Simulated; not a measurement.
Results of a calculation; reference values are marked as such.
No2.7+, 99.3 electrons, occupied as [Xe] 4f14 5d10 5f14 6s(up 1, down 0.3) 6p6 (fractional occupations, a model configuration). Code: a radial shooting solver on a logarithmic mesh with Libxc functionals. Model: scalar-relativistic Kohn-Sham, r2SCAN, spin-polarised, spherical densities, finite nucleus; meta-GGA in the generalised Kohn-Sham scheme; Fermi nuclear charge, rms radius 5.9 fm (estimated from 0.836 A^(1/3) + 0.57 fm).

Normalised radial functions P(r) = r R(r), r in bohr:

| r | 5d down | 6s up | 5f down |
|---|---|---|---|
| 0.002111 | 0.0003 | 0.1360 | 0.0000 |
| 0.002458 | 0.0005 | 0.1429 | 0.0000 |
| 0.002838 | 0.0007 | 0.1484 | 0.0000 |
| 0.003278 | 0.0011 | 0.1523 | 0.0000 |
| 0.003786 | 0.0015 | 0.1541 | 0.0000 |
| 0.004407 | 0.0023 | 0.1532 | 0.0000 |
| 0.00509 | 0.0033 | 0.1488 | 0.0000 |
| 0.005878 | 0.0048 | 0.1402 | 0.0000 |
| 0.006789 | 0.0069 | 0.1267 | 0.0001 |
| 0.007903 | 0.0101 | 0.1063 | 0.0001 |
| 0.009127 | 0.0145 | 0.0805 | 0.0002 |
| 0.01054 | 0.0206 | 0.0482 | 0.0003 |
| 0.01217 | 0.0292 | 0.0097 | 0.0005 |
| 0.01406 | 0.0411 | -0.0341 | 0.0009 |
| 0.01637 | 0.0583 | -0.0840 | 0.0015 |
| 0.0189 | 0.0805 | -0.1315 | 0.0025 |
| 0.02183 | 0.1097 | -0.1746 | 0.0041 |
| 0.02521 | 0.1474 | -0.2076 | 0.0066 |
| 0.02935 | 0.1976 | -0.2242 | 0.0109 |
| 0.03389 | 0.2555 | -0.2158 | 0.0172 |
| 0.03914 | 0.3223 | -0.1784 | 0.0267 |
| 0.04521 | 0.3949 | -0.1102 | 0.0408 |
| 0.05263 | 0.4708 | -0.0089 | 0.0626 |
| 0.06078 | 0.5315 | 0.1034 | 0.0920 |
| 0.07019 | 0.5670 | 0.2118 | 0.1319 |
| 0.08107 | 0.5605 | 0.2905 | 0.1840 |
| 0.09437 | 0.4895 | 0.3118 | 0.2526 |
| 0.109 | 0.3488 | 0.2529 | 0.3286 |
| 0.1259 | 0.1363 | 0.1154 | 0.4101 |
| 0.1454 | -0.1305 | -0.0769 | 0.4876 |
| 0.1692 | -0.4281 | -0.2834 | 0.5500 |
| 0.1954 | -0.6648 | -0.4125 | 0.5732 |
| 0.2257 | -0.7907 | -0.4156 | 0.5435 |
| 0.2607 | -0.7511 | -0.2666 | 0.4470 |
| 0.301 | -0.5234 | 0.0058 | 0.2786 |
| 0.3505 | -0.1064 | 0.3337 | 0.0318 |
| 0.4047 | 0.3814 | 0.5629 | -0.2447 |
| 0.4674 | 0.8552 | 0.6102 | -0.5286 |
| 0.5398 | 1.2121 | 0.4347 | -0.7805 |
| 0.6285 | 1.3859 | 0.0500 | -0.9726 |
| 0.7258 | 1.3461 | -0.3941 | -1.0633 |
| 0.8382 | 1.1533 | -0.7882 | -1.0650 |
| 0.968 | 0.8821 | -1.0376 | -0.9938 |
| 1.127 | 0.5908 | -1.1040 | -0.8660 |
| 1.301 | 0.3616 | -1.0037 | -0.7207 |
| 1.503 | 0.1980 | -0.8040 | -0.5721 |
| 1.736 | 0.0962 | -0.5719 | -0.4336 |
| 2.021 | 0.0389 | -0.3505 | -0.3069 |
| 2.334 | 0.0141 | -0.1930 | -0.2092 |
| 2.695 | 0.0043 | -0.0921 | -0.1340 |
| 3.113 | 0.0010 | -0.0374 | -0.0797 |
| 3.624 | 0.0002 | -0.0119 | -0.0420 |
| 4.185 | 0.0000 | -0.0033 | -0.0205 |
| 4.833 | 0.0000 | -0.0007 | -0.0089 |

5d down: eigenvalue -175.16 eV, 2 radial nodes at r = 0.136, 0.362 bohr, <r> = 0.716 bohr, 90 % of the charge inside 1.04 bohr. 6s up: eigenvalue -90.987 eV, 5 radial nodes at r = 0.0126, 0.0533, 0.138, 0.300, 0.639 bohr, <r> = 1.20 bohr, 90 % of the charge inside 1.71 bohr. 5f down: eigenvalue -31.209 eV, 1 radial node at r = 0.357 bohr, <r> = 1.02 bohr, 90 % of the charge inside 1.63 bohr.

Time and hardware: the run behind this took 0.25 s on one thread (processor not recorded).
